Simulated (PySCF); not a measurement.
How methods differ on the ionisation energy of Rn²⁺

Rn²⁺ [Xe] 4f14 5d10 6s2 6p4 (3P) → Rn³⁺ [Xe] 4f14 5d10 6s2 6p3 (4S), as a difference of total energies. Computed with PySCF 2.14 in aug-cc-pVQZ-PP with ECP60MDF, with scalar relativity through the core potential. Correlated levels: valence: 5s2 5p6 5d10 frozen. The calculations carry no spin-orbit coupling.

Order these methods by the ionisation energy they give, lowest first.
A. CCSD(T) (valence)
B. UHF
C. CCSD (valence)
D. SCS-MP2 (valence)

B (27.526 eV), D (28.360 eV), C (28.407 eV), A (28.434 eV).

Spin-orbit coupling is strong in these open shells (close to jj coupling). The scalar numbers leave it out and a first-order estimate fails, so it can dominate the gap to the real levels.

Errors of the correlated levels include the incompleteness of this basis and the frozen core.

For comparison: 29.4 ± 1 eV (semi-empirical (NIST evaluation); NIST Atomic Spectra Database, ionization energies).
